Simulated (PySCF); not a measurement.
HIn, charge -1, doublet, at a GFN2-xTB geometry (such geometries of metal compounds can be far from the true shape) (a state made from the parent by changing its charge; the spin is typed, not shown lowest) (core potentials on In).

The PySCF input:
```python
from pyscf import gto, scf, dft, solvent

mol = gto.M(
    atom='''
In   -0.00000000   -0.00000000   -0.03576299
H     0.00000000    0.00000000    1.75238651
''',
    basis='def2-svpd',
    ecp={'In': 'def2-svpd'},
    charge=-1,
    spin=1,
    verbose=4,
)

mf = dft.UKS(mol)
mf.xc = 'pbe'
mf = mf.PCM()
mf.with_solvent.method = 'IEF-PCM'
mf.with_solvent.eps = 4.7113
mf.kernel()
```

Question: What does this run give for the total energy, nuclear repulsion energy, number of basis functions, Mulliken (on the basis functions themselves) charges in atom order?

Answer: 
The total energy comes out as -190.776048 Ha. The nuclear repulsion energy is 6.2146 Eh, the number of basis functions is 40 and the Mulliken (on the basis functions themselves) charges in atom order is In1 -0.89, H2 -0.11.

These values belong to the state on which the SCF converged, which isn't shown to be the lowest.
